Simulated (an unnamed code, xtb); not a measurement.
## Relative energy of two structures of C2H8AlBS

Structure I: a singlet given by its coordinates. Structure II: a singlet given by its coordinates. Both are isolated molecules in the gas phase, relaxed with PBE-D3(BJ)/def2-SVP.

I (Å):

```yaml
atoms:
  - { symbol: C, position_ang: [-0.5896, 1.7002, 1.5021] }
  - { symbol: C, position_ang: [-3.3331, 0.7663, -0.3899] }
  - { symbol: Al, position_ang: [-1.6095, 0.3406, 0.4271] }
  - { symbol: B, position_ang: [-0.6625, 0.9618, 2.8254] }
  - { symbol: S, position_ang: [-0.7438, -1.6610, 0.1224] }
  - { symbol: H, position_ang: [-1.6622, 1.0389, 3.5258] }
  - { symbol: H, position_ang: [0.2187, 0.1896, 3.1679] }
  - { symbol: H, position_ang: [0.3920, 1.7828, 0.9914] }
  - { symbol: H, position_ang: [-1.2327, 2.5920, 1.3546] }
  - { symbol: H, position_ang: [-3.7415, -0.0771, -0.9818] }
  - { symbol: H, position_ang: [-3.2588, 1.6508, -1.0574] }
  - { symbol: H, position_ang: [-4.0739, 1.0216, 0.3982] }
  - { symbol: H, position_ang: [0.3245, -1.4162, 0.9330] }
```

Close contacts (Å): C1–Al3 2.01, C1–B4 1.52, C2–Al3 1.95, Al3–B4 2.65, Al3–S5 2.20, C1–H8 1.11, C1–H9 1.11, C2–H10 1.11, C2–H11 1.11, C2–H12 1.11, B4–H6 1.22, B4–H7 1.22, S5–H13 1.36.

II (Å):

```yaml
atoms:
  - { symbol: C, position_ang: [-0.3564, 1.7112, 0.7207] }
  - { symbol: C, position_ang: [-3.0390, -0.5899, 1.4556] }
  - { symbol: Al, position_ang: [-2.1653, 0.7549, 0.3265] }
  - { symbol: B, position_ang: [-0.5128, 1.5637, 2.1973] }
  - { symbol: S, position_ang: [0.1761, 0.2512, -0.2778] }
  - { symbol: H, position_ang: [-0.4529, 0.4769, 2.7462] }
  - { symbol: H, position_ang: [-0.7851, 2.5595, 2.8445] }
  - { symbol: H, position_ang: [-0.2334, 2.6691, 0.1895] }
  - { symbol: H, position_ang: [-0.0516, 0.7593, -1.5276] }
  - { symbol: H, position_ang: [-2.8109, 1.4148, -0.9809] }
  - { symbol: H, position_ang: [-3.6655, -0.1057, 2.2344] }
  - { symbol: H, position_ang: [-3.7072, -1.2322, 0.8447] }
  - { symbol: H, position_ang: [-2.3080, -1.2397, 1.9763] }
```

Close contacts (Å): C1–Al3 2.08, C1–B4 1.49, C1–S5 1.85, C2–Al3 1.96, Al3–B4 2.62, Al3–S5 2.47, C1–H8 1.10, C2–H11 1.11, C2–H12 1.11, C2–H13 1.11, Al3–H10 1.60, B4–H6 1.22, B4–H7 1.22, S5–H9 1.37.

Q: Which of the two would you expect CCSD(T)/def2-SVP + ΔMP2/def2-TZVPP electronic energies to favour?

A: Structure I; the calculation gives E(II) − E(I) = +32.5 kcal/mol.

How the difference moves with the method:

| level | geometry | E(II) − E(I) (kcal/mol) | departure from the last row (kcal/mol) | job, with rough time for the two |
| --- | --- | --- | --- | --- |
| GFN2-xTB | GFN2-xTB | +21.3 | −11.2 | optimisation |
| HF/STO-3G | GFN2-xTB | +36.1 | +3.6 | single point, 0.3 s |
| r2SCAN-D4/def2-SVP | GFN2-xTB | +35.7 | +3.2 | single point, 2.4 s |
| PBE-D3(BJ)/def2-SVP | PBE-D3(BJ)/def2-SVP | +30.7 | −1.8 | optimisation, 60 s |
| HF/def2-SVP | PBE-D3(BJ)/def2-SVP | +40.2 | +7.7 | part of the CCSD(T) run |
| MP2/def2-SVP | PBE-D3(BJ)/def2-SVP | +34.1 | +1.6 | part of the CCSD(T) run |
| CCSD(T)/def2-SVP | PBE-D3(BJ)/def2-SVP | +33.2 | +0.7 | single point |
| CCSD(T)/def2-SVP + ΔMP2/def2-TZVPP | PBE-D3(BJ)/def2-SVP | +32.5 |  | single point, 19 s |

The levels shown agree on the order. The largest departure from CCSD(T)/def2-SVP + ΔMP2/def2-TZVPP is that of GFN2-xTB, 11.2 kcal/mol. The last row adds to CCSD(T) the change of the MP2 difference between the two basis sets, here −0.7 kcal/mol.

With thermal terms from frequencies at re-optimised GFN2-xTB minima (ideal gas, soft modes damped towards free rotors, one conformer each, 298.15 K, 1 atm): on the last row, ΔE + ΔZPE = +30.7, ΔH = +30.3, ΔG = +31.6 kcal/mol.

The correlated steps freeze 13 core orbitals. Programs: unnamed code, xtb 6.7.1; the last row on 2 threads of Intel(R) Xeon(R) 6975P-C (Granite Rapids) on a shared host.
